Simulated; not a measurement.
`C=C(F)BC`, relaxed with RKS PBE0-D4/def2-TZVP from a PBE-D4/def2-SVP geometry. The force threshold is 0.005 eV/Å; the program also tests the step.

Total charge 0; spin multiplicity 1.

Start:

```xyz
11

C    -0.201    1.553   -0.884
C     0.815    0.758   -0.472
F     2.086    1.156   -0.749
B     0.667   -0.589    0.300
C    -0.705   -1.210    0.725
H    -1.240    1.266   -0.672
H    -0.015    2.493   -1.429
H     1.696   -1.178    0.587
H    -0.778   -2.245    0.320
H    -0.706   -1.353    1.830
H    -1.619   -0.653    0.443
```

| step | energy (eV) | largest force (eV/Å) | largest move (Å) |
| --- | --- | --- | --- |
| 1 | -6596.3409 | 0.772 | 0.000 |
| 2 | -6596.3882 | 0.180 | 0.030 |
| 3 | -6596.3909 | 0.071 | 0.021 |
| 4 | -6596.3915 | 0.030 | 0.017 |
| 5 | -6596.3916 | 0.006 | 0.004 |
| 6 | -6596.3916 | 0.002 | 0.001 |

End:

```xyz
11

C    -0.196    1.535   -0.872
C     0.803    0.752   -0.467
F     2.065    1.154   -0.751
B     0.665   -0.586    0.301
C    -0.699   -1.200    0.721
H    -1.216    1.246   -0.663
H    -0.018    2.459   -1.409
H     1.678   -1.161    0.580
H    -0.778   -2.216    0.314
H    -0.708   -1.339    1.809
H    -1.594   -0.644    0.437
```

Hardware: 4 threads of an Intel Xeon 6975P-C on a shared host. Wall time 9 s, peak host memory 0.44 GiB.
